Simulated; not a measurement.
Consider the atomization: `C=C(Cl)Br` → Br• + 2 C• + Cl• + 2 H•.

Program: an electronic-structure code. Geometries: PBE0-D4/def2-TZVP. ΔE: electronic, gas phase. CCSD(T)/CBS adds triple-zeta CCSD(T) − MP2 to the extrapolated MP2 energy (def2 sets, frozen cores). This one scheme is used for every species, atoms too. DFT in def2-TZVPP. B3LYP here is the variant with VWN-RPA as its local correlation; programs differ in this. No spin–orbit coupling; open shells (•) take unrestricted orbitals. Spin–orbit coupling would lower the free atoms: a little for C, Cl; clearly for Br. For Br outer-core shells are correlated without core-valence functions, so the limit isn't a true one: a few kJ/mol of doubt a bond, and 10 to 20 or more in all where bonds break to atoms. Scalar relativity is left out up to krypton.

```
           level  ΔE (eV)
       revPBE-D4    22.34
         BLYP-D4    22.04
        B3LYP-D4    21.91
    CAM-B3LYP-D4    21.88
         LC-ωPBE    21.84
    MP2/def2-SVP    21.25
CCSD(T)/def2-SVP    20.71
  CCSD/CBS(def2)    21.49
```

(1) What does CCSD(T)/CBS give? (Best estimate.)

Largest T1 diagnostic among the species: 0.009.

## Answers

(1) Computed: +22.03 eV. The listed levels differ from it by 0.31, 0.01, -0.12, -0.15, -0.19, -0.78, -1.32, -0.54 eV.

From BLYP to BHLYP (50 % exact exchange), in def2-TZVPP and without D4, ΔE moves by −0.89 eV: exact exchange takes away binding that semilocal exchange gives to molecules. Leaving LDA and LC-ωPBE aside and taking each functional with its dispersion term where it has one, the values, not all of them listed here, spread over 2.01 eV, from BHLYP-D4 to PBE-D4. LDA lies +3.18 eV from PBE without D4, its usual overbinding.

For atomizations the MP2-based limit and the directly extrapolated one differ by several kJ/mol either way, and by 10 to 25 for some Ge, Se and Sn compounds, so smaller differences from it don't rank the levels.

Wall-clock times of runs on species here (6 atoms): revPBE-D4/def2-TZVPP single point, 1.1 s; PBE-D4/def2-TZVPP single point, 1.3 s; BHLYP-D4/def2-TZVPP single point, 1.9 s; CCSD(T)/def2-SVP single point, 2.3 s; PBE0-D4/def2-TZVP relaxation, 13 s; PBE0-D4/def2-TZVP vibrational analysis, 54 s. They ran on 2 threads (processor not recorded). The program was a development build.
